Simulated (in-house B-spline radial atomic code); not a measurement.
# The berkelium ion Bk²⁺: [Ar] (3d3/2)3 (3d5/2)6 4s2 4p6 4d10 4f14 5s2 5p6 5d10 5f9 6s2 6p6 7s1 (with a hole in an inner shell)

Computed with a radial B-spline atomic code at the basis-set limit: Dirac-Kohn-Sham PBE0, spherical fractional occupations, Fermi nucleus of rms radius 5.81532 fm.

Effective charges: Z_r = [3n² - l(l+1)]/(2<r>) from the radius, Z_e = n√(-2ε) from the energy, and Slater's rules. Values are occupation-weighted means over j. An effective charge above Z reflects the relativistic contraction of the inner shells.

| shell | electrons | ε (eV) | <r> (bohr) | Z_r | Z_e | Slater |
| --- | --- | --- | --- | --- | --- | --- |
| 1s | 2 | -132070 | 0.0126 | 119.00 | 98.52 | 96.70 |
| 2s | 2 | -25346 | 0.052 | 115.38 | 86.32 | 92.85 |
| 2p | 6 | -21178 | 0.04904 | 101.96 | 78.91 | 92.85 |
| 3s | 2 | -6594.6 | 0.1353 | 99.74 | 66.05 | 85.75 |
| 3p | 6 | -5424.7 | 0.1396 | 89.56 | 59.90 | 85.75 |
| 3d | 9 | -4274.8 | 0.1292 | 81.28 | 53.18 | 76.20 |
| 4s | 2 | -1771.5 | 0.2917 | 82.27 | 45.64 | 70.10 |
| 4p | 6 | -1380.1 | 0.3134 | 73.39 | 40.29 | 70.10 |
| 4d | 10 | -955.89 | 0.3259 | 64.44 | 33.53 | 58.85 |
| 4f | 14 | -549.92 | 0.3156 | 57.04 | 25.43 | 47.45 |
| 5s | 2 | -423.41 | 0.5966 | 62.86 | 27.89 | 40.35 |
| 5p | 6 | -295.7 | 0.6672 | 54.71 | 23.31 | 40.35 |
| 5d | 10 | -152.05 | 0.776 | 44.46 | 16.72 | 26.85 |
| 6s | 2 | -77.531 | 1.309 | 41.24 | 14.32 | 12.60 |
| 6p | 6 | -45.804 | 1.606 | 33.00 | 11.01 | 12.60 |
| 5f | 9 | -25.329 | 1.127 | 27.96 | 6.82 | 17.20 |
| 7s | 1 | -16.751 | 3.264 | 22.52 | 7.77 | 4.20 |

The least bound orbital is 7s1/2 at -16.75 eV, and it is also the most diffuse (<r> = 3.264 bohr). The part-filled 3d shell lies below the filled 6p shell in orbital energy.

For the 1s electron the small component carries 14.4 % of the norm, the zero-frequency Breit interaction raises the level by 617 eV, self-energy by 436.2 eV, and vacuum polarisation lowers it by 118 eV.

Caution: exact exchange at fractional occupations of open shells leaves self-interaction of up to several eV.

Run time: the calculation behind this took 1.6 s of wall time on one thread (processor not recorded).
